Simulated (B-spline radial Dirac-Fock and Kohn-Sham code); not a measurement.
**Es⁵⁺: non-radiative channels of the L3 vacancy**

System: the Es⁵⁺ ion, [Rn] 5f8.

Input file task.json (cfg lists n, l and occupation; rrms is the nuclear radius in fm):

```json
{"items": [{
  "Z": 99,
  "q": 5,
  "cfg": [[1, 0, 2], [2, 0, 2], [2, 1, 6], [3, 0, 2], [3, 1, 6], [3, 2, 10], [4, 0, 2], [4, 1, 6], [4, 2, 10], [4, 3, 14], [5, 0, 2], [5, 1, 6], [5, 2, 10], [5, 3, 8], [6, 0, 2], [6, 1, 6]],
  "A": 252,
  "rrms": 5.8505,
  "do": ["binding", "quiet", "decay"],
  "holes": ["K", "L1", "L2", "L3", "M1", "M2", "M3", "M4", "M5", "N1", "N2", "N3", "N4", "N5", "N6", "N7"]
}]}
```

Launch: `python xray_run.py task.json out`

These are calculated numbers from a B-spline atomic structure program; the model is independent-particle rates on relativistic LDA orbitals of the hole state (multipoles up to L = 3, Coulomb Auger matrix elements, transition energies from Dirac-Fock). Kinetic energies are configuration averages from the vacuum level; the two-hole energies are estimated from single-hole states.

| transition | kinetic energy (eV) | width (meV) | share (%) |
| --- | --- | --- | --- |
| L3-M1M3 | 7958.2 | 158 | 3.2 |
| L3-M2M3 | 8365.7 | 272 | 5.4 |
| L3-M3M3 | 9668.7 | 288 | 5.8 |
| L3-M3M4 | 10311.5 | 330 | 6.6 |
| L3-M3M5 | 10567.7 | 402 | 8.0 |
| L3-M4M5 | 11198.4 | 868 | 17.4 |
| L3-M5M5 | 11451.4 | 532 | 10.7 |
| L3-M4N5 | 14660.9 | 145 | 2.9 |
| L3-M5N4 | 14844.8 | 176 | 3.5 |
| L3-M5N5 | 14911.0 | 205 | 4.1 |

The listed channels hold 68 % of the non-radiative rate. Summed by principal shells, of 4.99 eV in all: LMM 61.7 %, LMN 27.7 %, LMO 5.8 %, LNN 2.8 %, LNO 1.2 %, LMP 0.5 %.
